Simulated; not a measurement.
Relaxation path of Cl3K3 (start arrangement: pentagonal pyramid, atoms in the order K-Cl-K-Cl-K-Cl). Calculation: PBE-D3(BJ)/def2-TZVP, restricted.

```xyz
6

K      2.5509     0.0000    -0.2649
Cl     0.7883     2.4261    -0.2649
K     -2.0637     1.4994    -0.2649
Cl    -2.0637    -1.4994    -0.2649
K      0.7883    -2.4261    -0.2649
Cl     0.0000     0.0000     1.3245
```
Charge 0, spin multiplicity 1.

Energy above the end point at the optimiser's evaluations (trial steps that it rejected included):

```
evaluation  kcal/mol
----------  --------
1              67.16
2              41.15
3              25.34
4              15.10
5               8.65
6               4.77
7               2.54
8               1.27
9               0.55
10              0.30
11              0.24
12              0.33
13              0.08
14              0.03
15              0.01
16              0.00
17              0.00
18              0.00
19              0.00
```

Distances along the way (Å):

| evaluation | K1–K5 |
|---|---|
| 1 | 3.00 |
| 4 | 3.87 |
| 8 | 5.19 |
| 11 | 5.77 |
| 15 | 5.81 |
| 19 | 5.81 |

Outcome: the atoms rearrange to a network that is planar, 7 bonds (2 Cl with 2 neighbours, 1 Cl with 3 neighbours, 2 K with 2 neighbours, 1 K with 3 neighbours); very flat minimum (lowest mode 14 cm⁻¹; its symmetry is not resolved) (C2v).
